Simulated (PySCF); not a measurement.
Molecule: `FC(F)=C(F)C#[C][GaH2]`, C4H2F3Ga.

Bonds (- single, = double, # triple, : aromatic): F1-C2, C2-F3, C2=C4, C4-F5, C4-C6, C6#C7, C7-Ga8. Ga8 carries H9, H10.

Frames of a GFN2-xTB Langevin trajectory at 200 K; GIAO PBE0/pcSseg-1 shieldings in PySCF 2.14, gas phase, non-relativistic; equivalent atoms averaged within each frame.

References, each an isolated molecule treated in the same way: 19F (σ = 170.95 ppm) vs CFCl3; 13C (σ = 186.93 ppm), 1H (σ = 31.72 ppm) vs TMS. The references are static minima.

Question: How do the shifts (ppm) fluctuate along the trajectory?

Answer: 
```
         time (fs)      F3      F1      F5     C2     C7     C4     C6  H9/H10
               250   -83.7  -105.2  -177.4  177.7  130.7  127.2  105.0    5.69
               425   -77.5   -94.1  -191.9  173.3  135.4  126.3  108.2    5.88
               625   -67.5   -98.7  -169.4  182.9  132.3  128.3  106.3    6.37
               800  -101.5  -120.3  -189.9  166.1  131.6  121.0  108.3    6.45
              1000   -75.3   -88.6  -174.5  180.8  136.1  130.2  109.5    6.65
    mean of frames   -81.1  -101.4  -180.6  176.2  133.2  126.6  107.4    6.21
standard deviation    12.8    12.2     9.9    6.7    2.4    3.4    1.8    0.40
```

5 frames give an uncertainty of the mean of about the standard deviation over 2.2 at best, since frames this close in time may not be independent; classical motion lacks zero-point vibration, and the reference would need the same averaging.

Cost: 5 timed runs behind this (PBE0/pcSseg-1 NMR shielding; inputs of 10 atoms) needed 54 to 59 s of wall time each (median 55 s), on one thread of Intel Xeon at 2.5 GHz. The hosts were shared with other jobs, which can slow a run.
